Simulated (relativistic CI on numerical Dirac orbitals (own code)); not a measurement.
## Ts XLIX: q coefficients and field-shift factors

Calculated at this level of theory: Dirac-Coulomb-Breit CI, separate exchange-only KLI orbitals for each configuration, derivatives by finite differences, unscaled Slater integrals, QED left out (own radial code, finite nucleus).

Configurations in the expansion (outside the closed core [Kr] 4d10 4f14): 5s2.5p6.5d, 5s2.5p6.5f, 5s2.5p5.5d2, 5s2.5p6.6s, 5s2.5p5.5d.5f, 5s.5p6.5d2, 5s2.5p6.6p. Double excitations out of closed p, d and f shells are left out; levels of such configurations are missing from the list, as are those of other unlisted configurations, and high levels can miss mixing partners.

With x = (α/α₀)² − 1 an excitation energy changes as ω = ω₀ + qx; K = 2q/ω₀ is the relative enhancement. Terms are leading LS components, so labels can repeat. The field-shift factor is F = δν/δ⟨r²⟩ for the transition from the lowest level.

Lowest level 5s2.5p6.5d 2D_3/2.

| Level | ω₀ (cm⁻¹) | q (cm⁻¹) | K | F (GHz/fm²) |
| --- | --- | --- | --- | --- |
| 5s2.5p6.5d 2D_5/2 | 440559 | 450100 | 2.04 | 256 |
| 5s2.5p5.5d2 4D°_3/2 | 1463193 | 110700 | 0.151 | 483 |
| 5s2.5p5.5d2 4D°_1/2 | 1478882 | 124600 | 0.169 | 493 |
| 5s2.5p5.5d2 4F°_5/2 | 1494549 | 115300 | 0.154 | 488 |
| 5s2.5p5.5d2 2G°_7/2 | 1503944 | 109600 | 0.146 | 486 |
| 5s2.5p5.5d2 2P°_3/2 | 1567548 | 118100 | 0.151 | 497 |
| 5s2.5p5.5d2 4D°_5/2 | 1880283 | 558400 | 0.594 | 736 |
| 5s2.5p5.5d2 4G°_9/2 | 1906884 | 558900 | 0.586 | 740 |
| 5s2.5p5.5d2 4F°_7/2 | 1913246 | 562400 | 0.588 | 743 |
| 5s2.5p5.5d2 4D°_3/2 | 1928438 | 565500 | 0.587 | 740 |
| 5s2.5p5.5d2 4P°_5/2 | 1931298 | 563500 | 0.583 | 743 |
| 5s2.5p5.5d2 2H°_11/2 | 1942091 | 559400 | 0.576 | 746 |
| 5s2.5p5.5d2 2G°_7/2 | 1945290 | 559100 | 0.575 | 743 |
| 5s2.5p5.5d2 2S°_1/2 | 1959564 | 560900 | 0.573 | 740 |
| 5s2.5p5.5d2 2G°_7/2 | 1980896 | 561900 | 0.567 | 750 |
| 5s2.5p5.5d2 4D°_5/2 | 1983599 | 559700 | 0.564 | 749 |
| 5s2.5p5.5d2 4S°_3/2 | 1993133 | 562700 | 0.565 | 751 |
| 5s2.5p5.5d2 2G°_9/2 | 2001401 | 560200 | 0.56 | 751 |
| 5s2.5p5.5d2 2F°_5/2 | 2066826 | 541600 | 0.524 | 744 |
| 5s2.5p5.5d2 2D°_3/2 | 2112092 | 584400 | 0.553 | 663 |
| 5s2.5p5.5d2 2P°_1/2 | 2152315 | 554800 | 0.516 | 729 |
| 5s2.5p5.5d2 4G°_11/2 | 2345359 | 1.006e+06 | 0.858 | 997 |
| 5s2.5p5.5d2 2F°_7/2 | 2354350 | 888200 | 0.755 | 948 |

At this charge energies of transitions that change n are usually good to better than 1 %, and those within a shell (Δn = 0) to a few per cent.
